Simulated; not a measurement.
## A family of molecules: the dipole moment

Gas-phase molecules, one atom swapped for its congeners: C2H10BN `[BH3-][NH+](C)C`; C2H10AlN `C[NH+](C)[AlH3-]`; C2H10GaN `C[NH+](C)[GaH3-]`; C2H10InN `C[NH+](C)[InH3-]`. All are singlets with charge 0.

Shapes, held fixed at every level: PBE0-D4/def2-TZVP. Programs: an electronic-structure code. Values in D.

| level | C2H10BN | C2H10AlN | C2H10InN |
| --- | --- | --- | --- |
| PBE-D4/def2-TZVPP | 5.08 | 5.27 | 4.58 |
| r2SCAN-D4/def2-TZVPP | 5.15 | 5.38 | 4.60 |
| B3LYP-D4/def2-TZVPP | 5.15 | 5.35 | 4.59 |
| wB97M-V/def2-TZVPP | 5.21 | 5.37 | 4.55 |

**Question.** Estimate the column for C2H10GaN from its neighbours.

**Answer.** The mean of the neighbours at wB97M-V/def2-TZVPP is 4.96 D, against 4.92 from the run. All rows: PBE-D4/def2-TZVPP 4.88; r2SCAN-D4/def2-TZVPP 4.96; B3LYP-D4/def2-TZVPP 4.92; wB97M-V/def2-TZVPP 4.92 D. At wB97M-V/def2-TZVPP the dipole moment isn't monotonic: it is largest for Al and smallest for In (5.37 and 4.55 D). Every level shows the same order. For atoms past krypton def2 sets carry core potentials with scalar relativity. Relativity is left out for Ga.

Timing: 16 timed runs behind this (inputs of 14 atoms) needed 2.3 to 24 s of wall time each (median 6.5 s), on 4 threads of Arm Neoverse V1 or Arm Neoverse V2 (where recorded). Some hosts were shared, and the program was a development build.
